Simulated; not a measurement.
Problem. Coherent X-ray form factor from a spherical all-electron density. All-electron calculation, scalar-relativistic Kohn-Sham, PBE, spin-polarised, spherical densities, finite nucleus; Fermi nuclear charge, rms radius of each element as measured or else 0.836 A^(1/3) + 0.57 fm. Program: a radial shooting solver on a logarithmic mesh with Libxc functionals.

sin(theta)/lambda (1/angstrom),f0 (electrons)
0.05,94.011
0.1,91.246
0.15,87.217
0.2,82.532
0.25,77.707
0.3,73.080
0.4,64.969
0.5,58.381
0.6,52.931
0.8,44.306
1,37.804
1.25,31.568
1.5,26.551
2,19.187

The species is in the configuration that NIST lists as its ground one. Which atom or ion scatters so?

Solution. The berkelium ion Bk2+, [Rn] 5f(up 7, down 2). Extrapolating in s^2 from the first two rows gives f0(0) = 94.9, near the electron count 95; among species with that count, the fall with angle is slower the higher Z, and the table is that of Z = 97; from so few rows the species is fixed only to a neighbour or two.

Cost: the calculation behind this took 0.37 s (wall time) on one thread (processor not recorded).
